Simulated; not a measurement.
One change: `COB(F)F` becomes `C[O][Al]([F])[F]`.

PBE0-D4/def2-TZVP geometries, multiplicity 1. Each molecule was computed in one conformer, which needn't be the lowest.

```tsv
property	`COB(F)F`
LUMO energy (PBE/def2-TZVPP) / eV	-0.04
size of the dipole moment (PBE/def2-TZVPP) / D	2.27
HOMO–LUMO gap (ωB97M-V/def2-TZVPP) / eV	13.84
HOMO–LUMO gap (B3LYP/def2-TZVPP) / eV	9.58
zero-point energy (PBE0-D4/def2-TZVP) / kJ/mol	138.9
HOMO energy (ωB97M-V/def2-TZVPP) / eV	-11.83
```

Task: What does the change do to each property? (Estimate.)

Result: The calculation gave: 
```json
{"property": "LUMO energy (PBE/def2-TZVPP) / eV", "`C[O][Al]([F])[F]`": "-1.85", "shift": "-1.81"}
{"property": "size of the dipole moment (PBE/def2-TZVPP) / D", "`C[O][Al]([F])[F]`": "2.02", "shift": "-0.25"}
{"property": "HOMO–LUMO gap (ωB97M-V/def2-TZVPP) / eV", "`C[O][Al]([F])[F]`": "11.81", "shift": "-2.03"}
{"property": "HOMO–LUMO gap (B3LYP/def2-TZVPP) / eV", "`C[O][Al]([F])[F]`": "7.19", "shift": "-2.39"}
{"property": "zero-point energy (PBE0-D4/def2-TZVP) / kJ/mol", "`C[O][Al]([F])[F]`": "124.8", "shift": "-14.1"}
{"property": "HOMO energy (ωB97M-V/def2-TZVPP) / eV", "`C[O][Al]([F])[F]`": "-11.15", "shift": "0.68"}
```

With PBE0 the HOMO rises by 0.70 eV and the LUMO falls by 1.72 eV, so the gap narrows by about 2.42 eV. PBE moves the HOMO by 0.64 eV and ωB97M-V by 0.68 eV. Dipoles are sizes alone; their direction can turn.

B3LYP here is the variant with VWN-RPA as its local correlation; programs differ in this.

Positive LUMOs are unbound, so they and the gaps depend on the basis.

Wall-clock times of runs on species here (8 atoms): PBE0-D4/def2-TZVPP single point (2 runs), 2.6 to 2.8 s each; B97M-V/def2-TZVPP single point (2 runs), 7.5 to 10 s each; wB97M-V/def2-TZVPP single point (2 runs), 9.5 to 11 s each; PBE0-D4/def2-TZVP relaxation (2 runs), 36 to 45 s each; PBE0-D4/def2-TZVP vibrational analysis (2 runs), 1.7 to 1.9 min each. They ran on 2 threads (processor not recorded). The program was a development build.
